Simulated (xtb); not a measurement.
H₉NSi₃, triplet, at a GFN2-xTB geometry (a higher spin typed on purpose: for a closed-shell molecule this is an excited state). Base run: GFN1-xTB in xtb 6.7.1.

xtb was given this input:
```
$ xtb mol.xyz --gfn 1 --chrg 0 --uhf 2 --json

# file mol.xyz
13

Si     0.29588846     1.70251023     0.48373777
N     -0.00000000     0.00000000     0.00000000
Si    -1.65400544    -0.53010415    -0.45094223
Si     1.35811698    -1.17240608    -0.03279554
H     -1.01382701     2.33135297     0.38956111
H      0.85534829     1.52194590     1.82432035
H      1.30231079     2.10473084    -0.50017945
H     -1.95043645     0.38073295    -1.55785906
H     -1.49893954    -1.94102467    -0.77486335
H     -2.39739895    -0.20205199     0.76664074
H      0.87160691    -2.19407132     0.89578860
H      1.31856941    -1.61128638    -1.42871119
H      2.51276655    -0.39032830     0.38530224
```

The base run was repeated with changes; each row names its change, and settings that it needs were set with it.

| change | ΔE vs base (eV) | SCF cycles |
|---|---|---|
| base | 0.00 | 10 |
| charge = 1; multiplicity = 2 | 8.15 | 10 |
| charge = 0; multiplicity = 7 | 14.41 | 15 |
| charge = 2; multiplicity = 3 | 27.31 | 13 |
| charge = 0; multiplicity = 1 | -5.40 | 9 |
| charge = 0; multiplicity = 5 | 7.02 | 14 |
| charge = 1; multiplicity = 4 | 14.62 | 14 |
| charge = -1; multiplicity = 2 | -8.83 | 8 |

All states are at the same geometry, so the differences are vertical. In GFN-xTB differences between charges lack an empirical shift and aren't ionisation energies, and spin states lack spin polarisation.
